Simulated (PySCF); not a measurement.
**Optical rotation: `O=CO[C@@H]1[C@H](O)[C@@H]1F`, C₄H₅FO₃**

Molfile (atoms numbered from 1):
```
C4H5FO3
     RDKit          3D

 13 13  0  0  0  0  0  0  0  0999 V2000
    2.0413   -2.0038    0.4069 O   0  0  0  0  0  0  0  0  0  0  0  0
    1.4212   -1.3654    1.2020 C   0  0  0  0  0  0  0  0  0  0  0  0
    0.5202   -0.4298    0.9388 O   0  0  0  0  0  0  0  0  0  0  0  0
    0.2508   -0.1513   -0.4166 C   0  0  2  0  0  0  0  0  0  0  0  0
   -0.3495    1.2074   -0.7128 C   0  0  2  0  0  0  0  0  0  0  0  0
   -0.5404    2.1264    0.2890 O   0  0  0  0  0  0  0  0  0  0  0  0
   -1.2063   -0.0302   -0.8063 C   0  0  2  0  0  0  0  0  0  0  0  0
   -2.1212   -0.2184    0.1832 F   0  0  0  0  0  0  0  0  0  0  0  0
    1.5116   -1.4556    2.2959 H   0  0  0  0  0  0  0  0  0  0  0  0
    0.9469   -0.6235   -1.0998 H   0  0  0  0  0  0  0  0  0  0  0  0
   -0.0610    1.7018   -1.6314 H   0  0  0  0  0  0  0  0  0  0  0  0
   -0.8517    1.6668    1.0809 H   0  0  0  0  0  0  0  0  0  0  0  0
   -1.5661   -0.4240   -1.7475 H   0  0  0  0  0  0  0  0  0  0  0  0
  1  2  2  0
  2  3  1  0
  3  4  1  0
  4  5  1  0
  5  6  1  0
  5  7  1  0
  7  8  1  0
  7  4  1  0
  2  9  1  0
  4 10  1  6
  5 11  1  6
  6 12  1  0
  7 13  1  6
M  END
```

Theory: PySCF, TDDFT BHandHLYP/def2-SVPD circular dichroism and optical rotation, one conformer, gas phase. Geometry: GFN2-xTB.

The molecule is flexible and this is one conformer; a measurement averages over conformers. States above about 9.2 eV (minus the energy of the highest occupied orbital) lie near or above the ionisation threshold and depend on the basis.

Stereocentres: C4 R, C5 S, C7 S.

(1) Give the optical rotatory dispersion at 633, 589.3, 546, 436, 405, 365, 355 nm.

(2) And for the mirror image at 589.3 nm?

(3) What is the molar rotation [Φ] = [α]·M/100 of the geometry above at 589.3 nm?

Answers

(1) [α] in deg dm⁻¹ (g/mL)⁻¹:
| λ (nm) | origin-invariant length gauge | modified velocity gauge | length gauge (centre of mass) | isotropic polarisability (au) |
| --- | --- | --- | --- | --- |
| 633 | +54.9 | +57.2 | +54.8 | 57.2 |
| 589.3 | +64.2 | +67.0 | +64.1 | 57.4 |
| 546 | +76.1 | +79.4 | +76.0 | 57.6 |
| 436 | +128.1 | +133.7 | +127.9 | 58.4 |
| 405 | +153.3 | +159.9 | +153.1 | 58.7 |
| 365 | +199.3 | +208.0 | +199.0 | 59.4 |
| 355 | +214.3 | +223.6 | +213.9 | 59.6 |

(2) -64.2 deg dm⁻¹ (g/mL)⁻¹ (origin-invariant length gauge): the same size and the opposite sign.

(3) With M = 120.08 g/mol, +77.1 deg cm² dmol⁻¹ (origin-invariant length gauge).

The first excitation lies at 6.20 eV (200 nm) with R = -1.9 × 10⁻⁴⁰ esu² cm² (velocity form).

Timing: a run of the PySCF calculation behind this (13 atoms in its input) took 71 s on one thread of Arm Neoverse V1, with a peak memory of 0.86 GiB. The host was shared with other jobs, which can slow a run.
